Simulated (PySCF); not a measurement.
BeMe(CCH): computed shieldings and shifts

BeMe(CCH), C3H4Be, point group C3v.

Geometry (Å), atoms numbered from 1 in this order:
```xyz
8

Be    0.0017    0.0018    0.0635
C    -0.0060   -0.0180    1.7345
H    -0.8468    0.5616    2.1559
H     0.9172    0.4092    2.1649
H    -0.0967   -1.0420    2.1389
C     0.0052    0.0159   -1.5788
C     0.0108    0.0303   -2.8012
H     0.0147    0.0412   -3.8776
```

GIAO calculations in PySCF 2.14 on the PBE0-D3(BJ)/def2-SVP structure: isolated species, non-relativistic, equivalent atoms averaged; basis pcSseg-1.

Question: Give the isotropic shieldings (ppm) with PBE0, wB97X-D.

Answer: 
```csv
atoms,environment,PBE0,wB97X-D
C6,"carbon bonded to C, Be",86.1,87.4
C7,"carbon bonded to C, H",86.3,84.5
C2,"carbon bonded to Be, 3 H",197.8,199.0
Be1,Be bonded to 2 C,88,91
H8,hydrogen on a carbon bonded to C,29.70,29.77
H3/H4/H5,hydrogen on a carbon bonded to Be,31.78,31.91
HOMO–LUMO gap (eV),–,7.44,11.13
```

Question: And the chemical shifts, against references computed in the same way?

Answer: 
```json
{"atoms": "C6", "nucleus, reference": "¹³C, TMS", "PBE0": "98.3", "wB97X-D": "97.2"}
{"atoms": "C7", "nucleus, reference": "¹³C, TMS", "PBE0": "98.1", "wB97X-D": "100.1"}
{"atoms": "C2", "nucleus, reference": "¹³C, TMS", "PBE0": "-13.4", "wB97X-D": "-14.5"}
{"atoms": "H8", "nucleus, reference": "¹H, TMS", "PBE0": "1.56", "wB97X-D": "1.61"}
{"atoms": "H3/H4/H5", "nucleus, reference": "¹H, TMS", "PBE0": "-0.52", "wB97X-D": "-0.53"}
```

Question: Which part of the shielding of C6 depends on the functional?

Answer: Diamagnetic: PBE0 251, wB97X-D 252 ppm; paramagnetic: PBE0 -165, wB97X-D -165 ppm.

Question: What couplings does B3LYP/pcJ-1 give?

Answer: ¹J(C7,H8) = 254.2, ¹J(C6,C7) = 149.7, ¹J(C2,H3) = 121.6, ²J(C6,H8) = 42.1, ²J(H3,H4) = -16.5, ²J(C2,C6) = 10.5 Hz (averaged over equivalent pairs; isotopes ¹³C, ¹H).

Wall time of the runs with 8 atoms in the input: wB97X-D/pcSseg-1 NMR shielding, 3.2 s; PBE0/pcSseg-1 NMR shielding, 3.6 s; B3LYP/pcJ-1 indirect spin-spin coupling, 8.2 s. They ran on one thread (processor not recorded). This isn't a like-for-like benchmark.
